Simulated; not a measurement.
Results of a calculation; reference values are marked as such.
Neutral copernicium, 112 electrons, occupied as [Rn] 5f14 6d10 7s2 (a chosen configuration; the ground configuration is not known).

Code: a radial shooting solver on a logarithmic mesh with Libxc functionals. Model: scalar-relativistic Kohn-Sham, PBE, spin-polarised, spherical densities, finite nucleus; Fermi nuclear charge, rms radius 6.07 fm (estimated from 0.836 A^(1/3) + 0.57 fm).

Energy parts (hartree):
part                        energy
total                  -46909.0737
kinetic                 62071.0891
electron-nucleus      -125017.5931
Hartree                 16720.1241
exchange-correlation     -682.6938

Orbitals (lengths in bohr, moments of r in powers of bohr; <r^-3> diverges for s and p1/2; r(max) is where P^2 peaks):
| orbital | occ. | eigenvalue (hartree) | <1/r> | <r> | r(max) | <r^-3> |
|---|---|---|---|---|---|---|
| 1s | 2 | -7061.265 | 187.1 | 0.009809 | 0.005271 | - |
| 2s | 2 | -1437.235 | 44.17 | 0.04119 | 0.03430 | - |
| 2p | 6 | -1079.977 | 31.38 | 0.04156 | 0.03185 | 116100 |
| 3s | 2 | -384.9263 | 15.73 | 0.1076 | 0.09934 | - |
| 3p | 6 | -289.6184 | 12.28 | 0.1173 | 0.1079 | 30560 |
| 3d | 10 | -231.6874 | 11.04 | 0.1083 | 0.08951 | 2681 |
| 4s | 2 | -109.6923 | 6.875 | 0.2295 | 0.2203 | - |
| 4p | 6 | -78.85642 | 5.581 | 0.2577 | 0.2467 | 8871 |
| 4d | 10 | -56.81676 | 4.990 | 0.2662 | 0.2495 | 733.9 |
| 4f | 14 | -36.35381 | 4.629 | 0.2527 | 0.2103 | 172.2 |
| 5s | 2 | -28.25446 | 3.255 | 0.4531 | 0.4391 | - |
| 5p | 6 | -18.00405 | 2.658 | 0.5246 | 0.5034 | 2530 |
| 5d | 10 | -9.99073 | 2.269 | 0.5921 | 0.5537 | 184.7 |
| 6s | 2 | -4.98347 | 1.477 | 0.9272 | 0.8714 | - |
| 5f | 14 | -2.66613 | 1.829 | 0.7094 | 0.6125 | 31.39 |
| 6p | 6 | -2.24687 | 1.129 | 1.166 | 1.061 | 499.5 |
| 7s | 2 | -0.34051 | 0.5183 | 2.460 | 2.070 | - |
| 6d | 10 | -0.29730 | 0.7445 | 1.752 | 1.391 | 19.39 |

The highest occupied level is 6d at -8.090 eV. The density falls to 0.001 e/bohr^3 at r = 4.30 bohr. Summed over all electrons, <r^2> = 78.12 bohr^2, which gives a Langevin (diamagnetic) susceptibility term of -61.9 x 10^-6 cm^3/mol. The electron density at the nucleus is 4.054e+07 e/bohr^3 (large components only).

The run behind this needed 0.31 s of wall time on one thread (processor not recorded).
